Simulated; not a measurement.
## Worked example: the step energy

An elementary step of CH₆BClO, singlet (BH₂Cl ([BH2][Cl]) + CH₄O ([CH3][OH]) → CH₅BO ([BH2][O][CH3]) + HCl; B–Cl, H–O broken or loosened, B–O, Cl–H formed or tightened). “Start” and “end” are the PBE0-D4/def2-TZVP structures reached by relaxing down either side of its saddle point, with the molecules still in contact.

Computed with an electronic-structure code (basis: def2-TZVPP and def2-QZVPP); correlated methods freeze the cores.

Energies in eV:

| quantity | end | start |
| --- | --- | --- |
| Hartree–Fock, triple zeta (X = 3) | -16340.68472 | -16340.43509 |
| Hartree–Fock, quadruple zeta (X = 4) | -16341.23160 | -16340.96945 |
| MP2 correlation, X = 3 | -19.79921 | -20.09025 |
| MP2 correlation, X = 4 | -21.35627 | -21.66643 |
| CCSD(T) correlation, X = 3 | -21.87255 | -22.11185 |

Task: Work out the step energy at the basis limit: extrapolate Hartree–Fock as E(X) = E∞ + A exp(−7.88 √X) and the MP2 correlation as E(X) = E∞ + B X^−2.97 (the exponents that Neese and Valeev fitted for def2-TZVPP and QZVPP), then add CCSD(T) − MP2 in triple zeta.

Result: Each step is linear, so take the differences first (end − start): Hartree–Fock -0.24963 (X = 3) and -0.26215 (X = 4); MP2 correlation 0.29104 and 0.31016; CCSD(T) correlation 0.23930.
Two points give E∞ = E(4) + w [E(4) − E(3)], with w = 1/(exp(7.88 (2 − √3)) − 1) = 0.1377 for Hartree–Fock and w = 1/((4/3)^2.97 − 1) = 0.7407 for the correlation.
Hartree–Fock: -0.26215 + 0.1377 × (-0.01252) = -0.2639 eV.
MP2 correlation: 0.31016 + 0.7407 × 0.01912 = 0.3243 eV.
CCSD(T) − MP2: 0.23930 − 0.29104 = -0.0517 eV.
Sum: -0.2639 + 0.3243 + (-0.0517) = 0.0087 eV, or 0.20 kcal/mol. Plain CCSD(T) in triple zeta gives -0.0103 eV, so the larger basis shifts the result by 0.0190 eV.

The T1 diagnostic stays at or below 0.012.

The step is the kind of ligand exchange by which a precursor binds to a hydroxyl group, or is hydrolysed, in atomic layer deposition of oxides.

Labels in which every atom is bracketed show which atoms are joined, not bond orders.

For scale, one of the runs: CCSD(T)/def2-TZVPP, 219 basis functions (an equivalent command: `dft run in.yaml --threads 4`). Time: 65 s of wall clock on 4 CPU threads; the host was shared. Peak host memory: 3.4 GiB.
